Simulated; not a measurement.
PBE against CCSD(T) for HO (charge +1). Each level is taken at its own relaxed geometries (where no basis is named, def2-TZVP; correlated levels with the program's default frozen cores; DFT functionals carry a dispersion term only where D3 is named; B3LYP without a tag has the VWN-RPA local term).

The structure compared is the lowest at CCSD(T) among those that both levels reach and that pass the checks made (modes over 15 cm⁻¹, clear bonding, no singlet with degenerate open orbitals and, where defined, T1 under 0.022 for singlets or 0.03 for open shells and <S²> within 0.1 of the pure value). Its geometry at PBE:

```xyz
2

O      0.5250     0.0099    -0.0153
H     -0.5250    -0.0099     0.0153
```
Charge +1, spin multiplicity 3.

```json
[
 {"quantity": "mean O–H bond of the triplet (Å)", "B3LYP/6-31G*": "1.044", "HF/6-31G*": "1.013", "PBE": "1.051", "r2SCAN": "1.038", "B3LYP (VWN5)": "1.041", "PBE0": "1.035", "CCSD(T)": "(withheld)"},
 {"quantity": "highest mode of the triplet (cm⁻¹)", "B3LYP/6-31G*": "3040", "HF/6-31G*": "3353", "PBE": "2946", "r2SCAN": "3055", "B3LYP (VWN5)": "3027", "PBE0": "3099", "CCSD(T)": "(withheld)"}
]
```

Problem. Estimate the withheld CCSD(T) values from the levels shown.

Solution. 
- mean O–H bond of the triplet (Å), CCSD(T): 1.036
- highest mode of the triplet (cm⁻¹), CCSD(T): 3099

PBE − CCSD(T): mean O–H bond of the triplet (Å) +0.015; highest mode of the triplet (cm⁻¹) -153.

Open shells are unrestricted. CCSD(T) started from a stationary point reached with PBE0/def2-TZVP. Multiplicity 1 is left out (<S²> = 1.008 for the reference determinant at CCSD(T)). Multiplicity 5 is left out (a loose contact at CCSD(T)). The multiplicity alone is fixed; the levels may sit in different spatial states. 

CCSD(T) is a level with limits of its own, so these are differences from it and not errors. Differences are taken before rounding.
Like structures have the same bonds, angles within 12° and torsions within 30°; open shells and d-metal species must also agree within 0.045 Å and 12 % in the top mode, and such a diatomic may not be both longer by over 0.015 Å and stiffer by over 3 % at one level, to screen out the grossest mismatches of electronic state.
Bonds are judged by distance (1.2 times the sum of covalent radii, 1.32 for bridging hydrogen, 1.5 where pieces are held stiffly; atoms across a flat four-ring of two O, N, S or halogen bridges, and doubly bridged s-block atoms, are not joined).
